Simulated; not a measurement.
CH₇AlClNSi, SMILES `[NH2][Al]([Cl])[CH2][SiH3]`. Total charge 0; spin multiplicity 1. The geometry is a stationary point of PBE0-D4/def2-TZVP. It is one conformer, not always the lowest.

```xyz
12

N     0.697    1.798   -1.113
Al    0.892    0.052   -1.078
Cl    1.675   -0.852   -2.807
C     0.400   -1.002    0.471
Si   -1.265   -0.560    1.185
H     0.942    2.390   -1.889
H     0.309    2.343   -0.360
H     1.159   -0.848    1.248
H     0.421   -2.064    0.207
H    -2.335   -0.753    0.166
H    -1.614   -1.378    2.379
H    -1.282    0.873    1.592
```

What is the dipole moment at ωB97M-V/def2-TZVPP? (An estimate is asked.)

Computed: 1.64 D, with components (0.08, 1.09, 1.23) D in this frame, pointing from negative to positive charge.

And with PBE, r2SCAN, B3LYP? (An estimate is asked.)

Computed: PBE 1.63 D, r2SCAN 1.66 D, B3LYP 1.66 D.

Give the Mulliken charges with ωB97M-V, B3LYP, PBE in def2-TZVPP. (Best estimate.)

The calculation gave: 
| atom | ωB97M-V | B3LYP | PBE |
| --- | --- | --- | --- |
| N1 | -0.37 | -0.40 | -0.39 |
| Al2 | 0.57 | 0.56 | 0.48 |
| Cl3 | -0.25 | -0.28 | -0.26 |
| C4 | -0.48 | -0.38 | -0.33 |
| Si5 | 0.16 | 0.24 | 0.16 |
| H6 | 0.11 | 0.14 | 0.15 |
| H7 | 0.11 | 0.13 | 0.14 |
| H8 | 0.12 | 0.10 | 0.10 |
| H9 | 0.13 | 0.11 | 0.12 |
| H10 | -0.03 | -0.07 | -0.05 |
| H11 | -0.03 | -0.07 | -0.06 |
| H12 | -0.05 | -0.08 | -0.07 |

B3LYP here is the variant with VWN-RPA as its local correlation; programs differ in this.

Wall times of runs on this molecule (12 atoms): PBE0-D4/def2-TZVPP single point, 4.8 s; wB97M-V/def2-TZVPP single point, 18 s; PBE0-D4/def2-TZVP relaxation, 37 s. They ran on 4 threads of Arm Neoverse V1. The hosts were shared, and the program was a development build.
